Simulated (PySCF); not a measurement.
## Rn²⁺: ionisation energy

Rn²⁺ [Xe] 4f14 5d10 6s2 6p4 (3P) → Rn³⁺ [Xe] 4f14 5d10 6s2 6p3 (4S), as a difference of total energies. Computed with PySCF 2.14 in x2c-TZVPPall with one added diffuse shell each of s, p, d, f type (12s8p7d4f, 99 functions), with the spin-free X2C one-electron Hamiltonian (Gaussian nucleus). Correlated levels: valence: [Xe] 4f14 5d10 frozen; valence and next inner shell: [Kr] 4d10 4f14 frozen. The calculations carry no spin-orbit coupling.

Question: Order these methods by the ionisation energy they give, lowest first.
A. SCS-MP2 (valence)
B. PBE0
C. MP2 (valence and next inner shell)
D. UHF

Answer: D (27.549 eV), A (28.228 eV), C (28.343 eV), B (28.700 eV).

Spin-orbit coupling is strong in these open shells (close to jj coupling). The scalar numbers leave it out and a first-order estimate fails, so it can dominate the gap to the real levels.

Errors of the correlated levels include the incompleteness of this basis and the frozen core.

For comparison: 29.4 ± 1 eV (semi-empirical (NIST evaluation); NIST Atomic Spectra Database, ionization energies).
